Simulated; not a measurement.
Question: The mean radii <r> (bohr) of the occupied orbitals of an atom or ion are listed with their occupations. Method: Dirac Kohn-Sham, LDA (Slater exchange, Perdew-Wang correlation), spin-unpolarised, spherical densities, finite nucleus; Fermi nuclear charge, rms radius of each element as measured or else 0.836 A^(1/3) + 0.57 fm; computed with a radial shooting solver on a logarithmic mesh with Libxc functionals.

orbital     occ.       <r>
1s1/2          2  0.009494
2s1/2          2   0.03889
2p1/2          2   0.02993
2p3/2          4   0.04370
3s1/2          2    0.1034
3p1/2          2   0.09527
3p3/2          4    0.1198
3d3/2          4    0.1020
3d5/2          6    0.1086
4s1/2          2    0.2220
4p1/2          2    0.2170
4p3/2          4    0.2617
4d3/2          4    0.2528
4d5/2          6    0.2644
4f5/2          6    0.2434
4f7/2          8    0.2488
5s1/2          2    0.4373
5p1/2          2    0.4429
5p3/2          4    0.5292
5d3/2          4    0.5565
5d5/2          6    0.5815
6s1/2          2    0.8768
6p1/2          2    0.9262
5f5/2    5.57143    0.6588
5f7/2    7.42857    0.6737
6p3/2          4     1.136
6d3/2        3.2     1.387
6d5/2        4.8     1.473
7s1/2          2     2.005
7p1/2    1.66667     2.353
7p3/2    3.33333     3.221

Name the element and its charge. Open shells, if any, are shared by 2j + 1.

Answer: Z = 114, flerovium, charge 0: Fl in [Rn] 5f13 6d8 7s2 7p5. The 1s radius gives Z: for a bare nucleus <r> = (2 gamma + 1)/(2Z) with gamma = sqrt(1 - (Z/c)^2), 0.009254 bohr for Z = 114, and screening makes it slightly larger (0.009494 here). The occupations add up to 114, and the charge is Z minus that.

Timing: the run behind this needed 0.19 s of wall time on one thread (processor not recorded).
